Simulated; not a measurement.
A made-up structure of C$_{2}$H$_{4}$BF, singlet:

```tsv
atom	x (Å)	y (Å)	z (Å)
C1	-0.3398	1.1414	-0.5395
B2	-0.0085	-2.5918	0.4419
C3	0.4814	-1.3585	0.7200
F4	0.0785	-0.1675	0.1085
H5	-1.1119	0.8639	-1.2728
H6	-0.8056	1.8488	0.1500
H7	0.4579	1.6337	-1.0998
H8	1.2480	-1.3699	1.4916
```

It is relaxed with PBE-D4/def2-SVP and then PBE0-D4/def2-TZVP. Atoms count as bonded within 1.22 times the sum of their covalent radii (H–H: 0.88 Å). The end point is not checked to be a true minimum.

Q: Does its bonding change? (Judge from chemistry; the calculation decides.)

A: Computed: Yes. Formed: none; broken: C3–F4.

Where it ends: The first stage lowers the energy by 1.89 eV in 35 steps. It ends as a complex of CH₃F ([CH3][F]) + CHB ([B][CH]):
| atom | x (Å) | y (Å) | z (Å) |
| --- | --- | --- | --- |
| C1 | -0.3812 | 1.1656 | -0.5249 |
| B2 | 1.7985 | -2.2602 | 0.4632 |
| C3 | 0.4719 | -2.1400 | 0.8342 |
| F4 | -1.1011 | 0.6857 | 0.5538 |
| H5 | -1.0709 | 1.3543 | -1.3498 |
| H6 | 0.1159 | 2.0917 | -0.2303 |
| H7 | 0.3580 | 0.4163 | -0.8151 |
| H8 | -0.1910 | -1.3135 | 1.0689 |

Labels in which every atom is bracketed show which atoms are joined, not bond orders.

For scale, one of the runs: PBE0-D4/def2-TZVP relaxation, 148 basis functions, launched by `dft run in.yaml --threads 2 --pin off --events-out ev --progress --plain --max-ram 4352MiB`. Hardware: 2 CPU threads of an Arm Neoverse V1, shared host. Wall time about 98 s.
